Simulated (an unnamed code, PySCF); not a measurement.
Reaction R1 → P1, each structure at its B3LYP-D3(BJ)/def2-TZVP stationary point, reached from a drawn start; harmonic modes at that level show minima.
P1, C3H8Cl (SMILES CCC.[Cl]) (charge 0, multiplicity 2):
```xyz
12

C      1.05733     0.70869    -0.48508
C      0.00181    -0.35085    -0.29225
C     -1.34082     0.11818     0.20904
H      2.01795     0.27471    -0.76152
H      0.75258     1.39031    -1.28724
H      1.19221     1.30130     0.42098
H      0.42970    -1.08913     0.55802
H     -0.07418    -1.03684    -1.13836
H     -2.01210    -0.71763     0.40493
H     -1.23837     0.70281     1.12449
H     -1.81206     0.75881    -0.54493
Cl     1.02596    -2.06034     1.79183
```
R1, C3H8Cl (SMILES CCC.[Cl]) (charge 0, multiplicity 2):
```xyz
12

C      0.789     0.593    -0.215
C     -0.176    -0.544     0.034
C     -1.554    -0.026     0.462
H      1.808     0.158    -0.533
H      0.500     1.243    -1.042
H      1.011     1.185     0.674
H      0.225    -1.203     0.808
H     -0.275    -1.147    -0.872
H     -2.238    -0.858     0.637
H     -1.488     0.556     1.383
H     -1.991     0.613    -0.308
Cl     3.390    -0.570    -1.028
```

```tsv
level	reaction energy (kcal/mol)	minus MP2/CBS(aug-cc-pV(T+d)Z, aug-cc-pV(Q+d)Z) + ΔCCSD(T)/aug-cc-pV(D+d)Z	cost
HF/aug-cc-pV(D+d)Z	1.56	3.83	-
HF/aug-cc-pV(T+d)Z	2.01	4.28	-
HF/aug-cc-pV(Q+d)Z	2.03	4.30	-
SVWN5/def2-TZVPPD	-6.06	-3.79	×0.6
PBE/def2-TZVPPD	-4.10	-1.83	×1
PBE-D3(BJ)/def2-TZVPPD	-4.39	-2.12	×1
PBE-D4/def2-TZVPPD	-4.45	-2.18	×1
BLYP-D3(BJ)/def2-TZVPPD	-3.49	-1.22	×1
BLYP-D4/def2-TZVPPD	-3.60	-1.33	×1
revPBE/def2-TZVPPD	-3.49	-1.22	×1
revPBE-D3(BJ)/def2-TZVPPD	-4.12	-1.85	×1
revPBE-D4/def2-TZVPPD	-4.28	-2.01	×1
r2SCAN/def2-TZVPPD	-4.44	-2.17	×2
r2SCAN-D3(BJ)/def2-TZVPPD	-4.54	-2.27	×2
r2SCAN-D4/def2-TZVPPD	-4.54	-2.27	×2
B97M-V/def2-TZVPPD	-3.59	-1.33	×3
B3LYP/def2-TZVPPD	-2.68	-0.41	×0.9
B3LYP-D3(BJ)/def2-TZVPPD	-3.19	-0.92	×0.9
B3LYP-D4/def2-TZVPPD	-3.25	-0.98	×0.9
PBE0-D3(BJ)/def2-TZVPPD	-3.81	-1.54	×0.8
PBE0-D4/def2-TZVPPD	-3.85	-1.58	×0.8
BHLYP/def2-TZVPPD	-1.61	0.66	×0.6
BHLYP-D4/def2-TZVPPD	-2.07	0.20	×0.6
M06-2X/def2-TZVPPD	-3.13	-0.87	-
CAM-B3LYP-D3(BJ)/def2-TZVPPD	-2.82	-0.55	×0.8
wB97X-V/def2-TZVPPD	-2.77	-0.50	×2
wB97M-V/def2-TZVPPD	-2.66	-0.39	×1
B2PLYP/def2-TZVPPD	-2.60	-0.33	×0.8
B2PLYP-D3(BJ)/def2-TZVPPD	-2.85	-0.58	×0.8
B2PLYP-D4/def2-TZVPPD	-2.87	-0.60	×0.8
MP2/aug-cc-pV(D+d)Z	-2.57	-0.30	-
MP2/aug-cc-pV(T+d)Z	-2.50	-0.23	×0.8
MP2/aug-cc-pV(Q+d)Z	-2.66	-0.39	×3
MP2/CBS(aug-cc-pV(T+d)Z, aug-cc-pV(Q+d)Z)	-2.79	-0.52	×3
SCS-MP2/aug-cc-pV(D+d)Z	-1.41	0.86	-
SCS-MP2/aug-cc-pV(T+d)Z	-1.28	0.99	-
SCS-MP2/aug-cc-pV(Q+d)Z	-1.45	0.82	-
CCSD/aug-cc-pV(D+d)Z	-1.48	0.79	-
CCSD(T)/aug-cc-pV(D+d)Z	-2.05	0.22	×2
MP2/CBS(aug-cc-pV(T+d)Z, aug-cc-pV(Q+d)Z) + ΔCCSD(T)/aug-cc-pV(D+d)Z	-2.27	0.00	×6
```

 The comparison column counts from a level with limits of its own.

P less R. No zero-point or thermal terms; open shells are unrestricted. One arrangement of each flexible species, with no search for the lowest. No counterpoise correction.

Cores are frozen in the correlated methods. CBS: X⁻³ extrapolation of the correlation energy, Hartree–Fock from the larger set.

Codes used: unnamed code (Gaussian orbitals); PySCF for M06-2X and the D3/D4 terms. No computed number here is a measurement.

Costs are rough ratios of core time to PBE/def2-TZVPPD (about 110 s over the structures, on one shared machine); a dash marks a level with no comparable run of its own.

The unnamed code is a program for electronic structure.
